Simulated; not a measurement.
Q: Coulomb parameter of the 4d shell of the technetium ion Tc3+ in the model configuration [Kr] 4d3 5s1, as a second difference U = [E(n + 0.25) + E(n - 0.25) - 2 E(n)] / (0.25)^2 with all orbitals relaxed. "Bare": the charge of the atom changes with n. "Screened": the 5s shell takes up the change at fixed total charge, which measures U(4d,4d) + U(5s,5s) - 2 U(4d,5s). Method: scalar-relativistic Kohn-Sham, BLYP, spin-unpolarised, spherical densities, point nucleus; computed with a radial shooting solver on a logarithmic mesh with Libxc functionals. Estimate both.

A: U(bare) = 13.697 eV, U(screened by 5s) = 1.933 eV, against the Slater integral F0(4d,4d) = 16.658 eV with frozen orbitals.

Cost: 5 timed runs behind this took 0.14 to 0.15 s of wall time each (median 0.14 s), on one thread (processor not recorded).
